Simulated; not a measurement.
Mt IX, configuration [Rn] 5f(5/2: 5, 7/2: 8) 6d(3/2: 2, 5/2: 0) (not the ground configuration). Method: Dirac Kohn-Sham, BLYP, spin-unpolarised, spherical densities, finite nucleus; Fermi nuclear charge, rms radius 6.02 fm (estimated from 0.836 A^(1/3) + 0.57 fm); computed with a radial shooting solver on a logarithmic mesh with Libxc functionals.

Normalised radial functions P(r) = r R(r) (large component), r in bohr:

```
   r/bohr * 6s1/2, o 6p1/2, + 5f7/2 (the largest magnitude, 1.26, reaches the edge; | marks zero, & curves that meet)
 0.001499                             +o *
 0.001999                             +o  *
 0.002688                             + o *
 0.003613                             + o *
 0.004858                             +  o*
 0.006479                             +  *o
 0.008711                             +*  o
  0.01171                            *+    o
  0.01562                          *  +    o
    0.021                        *    +    o
  0.02824                       *     +  o
  0.03766                         *   o+
  0.05063                         o   |*+
  0.06808                      o      |   +  *
  0.09153                       o     |      *+
   0.1221                             * o         +
   0.1641                    *        |        o     +
   0.2207                    *        |      o     +
   0.2943                        o    |   +*
   0.3957              o  +           |               *
    0.532     +                  o    |   *
   0.7096  +        *                 |              o
    0.954  *      +                   |                         o
    1.283           *      +          |                   o
    1.724                       * +   |       o
      2.3                            &| o
    3.092                             &
    4.157                             &
```

6s1/2: eigenvalue -221.34 eV, 5 radial nodes at r = 0.0109, 0.0472, 0.123, 0.267, 0.557 bohr, <r> = 0.981 bohr, 90 % of the charge inside 1.38 bohr. 6p1/2: eigenvalue -186.24 eV, 4 radial nodes at r = 0.0379, 0.115, 0.264, 0.571 bohr, <r> = 1.05 bohr, 90 % of the charge inside 1.48 bohr. 5f7/2: eigenvalue -160.19 eV, 1 radial node at r = 0.319 bohr, <r> = 0.765 bohr, 90 % of the charge inside 1.15 bohr.

The run behind this took 0.23 s of wall time on one thread (processor not recorded).
